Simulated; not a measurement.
All-electron atom: the astatine ion At17+ in [Xe] 4f14. All-electron calculation, scalar-relativistic Kohn-Sham, exchange-only LDA, spin-polarised, spherical densities, point nucleus. Program: a radial shooting solver on a logarithmic mesh with Libxc functionals.

Normalised radial functions P(r) = r R(r), r in bohr:

r	4d	4f	5p
0.001717	0.0002	0.0000	0.0095
0.002236	0.0003	0.0000	0.0145
0.002911	0.0007	0.0000	0.0222
0.003791	0.0013	0.0000	0.0338
0.004976	0.0027	0.0000	0.0515
0.006479	0.0055	0.0000	0.0768
0.008437	0.0109	0.0001	0.1125
0.01099	0.0215	0.0003	0.1607
0.01431	0.0417	0.0008	0.2217
0.01878	0.0804	0.0022	0.2930
0.02445	0.1472	0.0055	0.3567
0.03184	0.2578	0.0134	0.3880
0.04146	0.4258	0.0315	0.3476
0.05441	0.6577	0.0723	0.1903
0.07085	0.8986	0.1526	-0.0783
0.09226	1.0498	0.2998	-0.3816
0.1201	0.9485	0.5394	-0.5406
0.1564	0.4548	0.8732	-0.3621
0.2053	-0.4226	1.2588	0.1778
0.2674	-1.3030	1.5482	0.6943
0.3482	-1.7568	1.6131	0.6913
0.4533	-1.5806	1.3992	0.0084
0.5903	-1.0026	0.9879	-0.8988
0.7748	-0.4249	0.5331	-1.3428
1.009	-0.1178	0.2128	-1.0624
1.314	-0.0187	0.0560	-0.4979
1.711	-0.0014	0.0084	-0.1298
2.228	0.0000	0.0006	-0.0165

4d: eigenvalue -834.13 eV, 1 radial node at r = 0.182 bohr, <r> = 0.404 bohr, 90 % of the charge inside 0.599 bohr. 4f: eigenvalue -539.57 eV, 0 radial nodes, <r> = 0.409 bohr, 90 % of the charge inside 0.640 bohr. 5p: eigenvalue -434.55 eV, 3 radial nodes at r = 0.0662, 0.190, 0.454 bohr, <r> = 0.822 bohr, 90 % of the charge inside 1.16 bohr.

Run time: the calculation behind this took 0.29 s (wall time) on one thread (processor not recorded).
